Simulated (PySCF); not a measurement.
B(H)2(Cl)(HOMe) (CH6BClO), SMILES BCl.CO (of its parts, which are bonded in the computed structure), neutral, multiplicity 1. Atoms are numbered in the order given.

```xyz
10

B      0.9997     0.1429     0.3381
H      0.9247     0.5337     1.4982
H      2.0667     0.3076    -0.2359
Cl     0.2428    -1.5078     0.0816
C     -1.3150     1.3897    -0.0013
O      0.0231     1.1829    -0.5140
H     -1.2817     1.8470     1.0080
H     -1.7581     0.3802     0.0622
H     -1.8800     2.0181    -0.7150
H      0.5076     2.0305    -0.5756
```
Charge 0, spin multiplicity 1.

Coordinates come from a PBE-D3(BJ)/def2-SVP optimisation.

Calculation: PBE-D3(BJ)/def2-SVP in PySCF.

Frequencies are harmonic and unscaled.

```csv
mode,ν (cm⁻¹),IR (km/mol),Raman (Å⁴/amu),depolarisation,moving atoms (share of kinetic energy)
1,117,5.3,0.7,0.74,"H 36 %, C 27 %, Cl 17 %, B 11 %, O 9 %"
2,181,0.8,0.5,0.69,H 84 %
3,239,3.4,0.1,0.22,"H 33 %, O 23 %, C 20 %, Cl 13 %, B 11 %"
4,334,17.3,1.0,0.72,"O 47 %, H 28 %, Cl 13 %, B 8 %"
5,514,93.2,1.4,0.51,"B 63 %, O 24 %, H 9 %"
6,594,84.3,3.1,0.35,"H 68 %, B 12 %, Cl 11 %, O 9 %"
7,730,55.3,7.0,0.40,"B 48 %, H 31 %, Cl 16 %"
8,821,6.9,3.8,0.75,"H 72 %, B 25 %"
9,895,26.3,10.7,0.75,H 88 %
10,978,88.6,12.0,0.28,"C 39 %, O 34 %, H 26 %"
11,1054,91.7,4.4,0.62,H 91 %
12,1132,21.0,9.5,0.70,"H 81 %, O 8 %"
13,1141,20.8,2.2,0.70,"H 74 %, C 14 %, O 9 %"
14,1152,83.4,5.9,0.75,"H 80 %, B 14 %"
15,1294,21.9,2.4,0.64,"H 76 %, C 13 %, O 10 %"
16,1391,5.0,9.5,0.66,H 91 %
17,1413,9.4,12.7,0.74,H 94 %
18,1431,9.2,14.4,0.73,H 97 %
19,2429,144.2,138.0,0.07,H 95 %
20,2514,185.0,66.2,0.59,"H 88 %, B 12 %"
21,2984,25.6,122.0,0.03,H 97 %
22,3092,9.4,65.9,0.65,"H 90 %, C 10 %"
23,3125,0.4,31.8,0.74,"H 90 %, C 10 %"
24,3672,82.7,111.2,0.22,H 94 %
```
